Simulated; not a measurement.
Reaction (ligand exchange at the Si–S bond): `N[Si@H](F)S[Si@@H](N)O` + `CBO` → `CBO[SiH](N)F` + `N[SiH](O)S`

Computed with an electronic-structure code on PBE0-D4/def2-TZVP structures; ΔE is electronic, products minus reactants. CBS: MP2 limit from def2 TZ/QZ plus the TZ coupled-cluster correction, frozen cores. DFT in def2-TZVPP. B3LYP here is the variant with VWN-RPA as its local correlation; programs differ in this. One conformer a species, not always the lowest.

`N[Si@H](F)S[Si@@H](N)O`:

```xyz
14

N     2.824    0.543    0.663
Si    1.240   -0.038    0.786
O     0.209    1.184    1.070
S     0.645   -1.013   -1.081
Si   -1.442   -1.020   -0.896
N    -2.012    0.592   -0.635
F    -1.972   -1.804    0.390
H     3.606   -0.012    0.965
H     3.089    1.277    0.027
H     1.250   -1.081    1.834
H    -0.657    1.120    0.621
H    -2.000   -1.715   -2.077
H    -1.816    1.271   -1.357
H    -2.964    0.695   -0.310
```

`CBO`:

Cartesian coordinates in Å:
```
C 0.435 -0.801 -0.427
B -0.367 0.294 0.340
O -0.064 1.601 0.146
H 1.206 -0.393 -1.083
H -0.246 -1.418 -1.025
H 0.905 -1.491 0.282
H -1.256 0.012 1.106
H -0.613 2.196 0.662
```

`CBO[SiH](N)F`:

```xyz
13

C    -1.060   -1.254   -1.927
B    -0.626   -1.019   -0.449
O    -0.106    0.175   -0.062
Si    0.385    0.748    1.392
N     1.742    1.706    1.092
F    -0.860    1.549    1.989
H    -2.120   -1.530   -1.962
H    -0.898   -0.392   -2.575
H    -0.526   -2.116   -2.342
H    -0.738   -1.889    0.381
H     0.689   -0.310    2.372
H     2.299    2.082    1.840
H     1.819    2.251    0.250
```

`N[SiH](O)S`:

Z-matrix (Å, degrees):
```
Si
O 1 1.644
S 1 2.137 2 105.1
N 1 1.696 2 112.5 3 -119.7
H 1 1.483 2 110.7 3 120.7
H 2 0.959 1 117.6 3 -57.1
H 3 1.344 1 94.0 2 174.4
H 4 1.007 1 120.6 2 -81.2
H 4 1.007 1 120.9 2 68.7
```

```
             level  ΔE (kJ/mol)
         r2SCAN-D4        -19.8
          B3LYP-D4        -24.6
              PBE0        -19.2
     HF/def2-TZVPP        -64.1
    MP2/def2-TZVPP        -23.7
SCS-MP2/def2-TZVPP        -33.1
     HF/def2-QZVPP        -66.9
SCS-MP2/def2-QZVPP        -32.9
```

(1) What does CCSD(T)/CBS give? (Best estimate.)

Largest T1 diagnostic among the species: 0.012.

## Answers

(1) The calculation gave: -27.4 kJ/mol. The listed levels differ from it by 7.6, 2.8, 8.2, -36.7, 3.7, -5.7, -39.5, -5.5 kJ/mol.

The D4 term adds +11.7 kJ/mol with B3LYP and +6.4 kJ/mol with PBE0; it sums over pairs of atoms, weighted by their polarisabilities, and B3LYP, whose exchange is more repulsive, gets the larger term. From PBE to PBE0 (25 % exact exchange), in def2-TZVPP and without D4, ΔE moves by −7.3 kJ/mol. In def2-TZVPP, CCSD(T) changes the Hartree–Fock value by +35.0 kJ/mol (the triples alone add +7.3 kJ/mol) and MP2 changes it by +40.4 kJ/mol.

CCSD(T)/CBS has its own doubt, a few kJ/mol and more with outer-core shells, so smaller differences from it don't rank the levels.

Wall-clock times of runs on species here (8 to 14 atoms): PBE0-D4/def2-TZVPP single point (4 runs), 1.2 to 5.5 s each on 2 threads, plus one NVIDIA H100 GPU for 2 of the runs; B3LYP-D4/def2-TZVPP single point (4 runs), 1.6 to 12 s each on 2 threads, plus one NVIDIA H100 GPU for 2 of the runs; r2SCAN-D4/def2-TZVPP single point (4 runs), 2 to 7.5 s each on 2 threads, plus one NVIDIA H100 GPU for 2 of the runs; CCSD(T)/def2-TZVPP single point (4 runs), 4.2 s to 1.9 min each on 2 threads, plus one NVIDIA H100 GPU for 2 of the runs; PBE0-D4/def2-TZVP relaxation (4 runs), 9.5 to 45 s each on 2 threads, plus one NVIDIA H100 GPU for 2 of the runs; PBE0-D4/def2-TZVP vibrational analysis (2 runs), 39 s to 2.4 min each on 2 threads. They ran on AMD EPYC 7R13 or Arm Neoverse V1 (where recorded). Some hosts and some GPUs were shared, so the times are rough. The program was a development build.
